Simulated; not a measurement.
```yaml
crystal:
  periodic: [false, false, false]
  atoms:
    - {symbol: Cd, position_ang: [-0.771169, 0.303283, -3.592864]}
    - {symbol: Cd, position_ang: [-2.319608, 1.035464, -1.283065]}
    - {symbol: Cd, position_ang: [1.791381, -0.637779, -0.260634]}
    - {symbol: Cd, position_ang: [-1.750784, 0.348248, 1.258865]}
    - {symbol: Cd, position_ang: [0.537936, -1.469395, 2.342785]}
    - {symbol: O, position_ang: [0.309653, 1.502173, -1.041855]}
    - {symbol: O, position_ang: [-1.220937, -0.741660, 2.888661]}
    - {symbol: O, position_ang: [0.286804, 1.033368, 0.269680]}
    - {symbol: O, position_ang: [2.164191, -1.887154, 1.255440]}
    - {symbol: O, position_ang: [0.972533, 0.513422, -1.837002]}
basis:
  gaussian: {orbitals: def2-TZVP}
magnetization: {spin_polarized: true, initial_magnetization: 2}
hamiltonian: {xc: pbe0, dispersion: d4}
scf: {omitted_lower_state_checks: [starts]}
output: {orbitals: {seedname: orbitals}}
```

```sh
$ dft run in.yaml --threads 4 --pin off --events-out ev --progress --plain --max-ram 4787MiB
```

Problem. Does this run fit into the memory that it is given?

Solution. No. It has 355 basis functions, and the program plans for 6 GiB where 5 GiB are given.

The PBE0-D4/def2-TZVP single point behind this (10 atoms in its input) lasted 2.8 s of wall time on 4 threads of Intel Xeon 6975P-C. The host was shared, and the program was a development build.
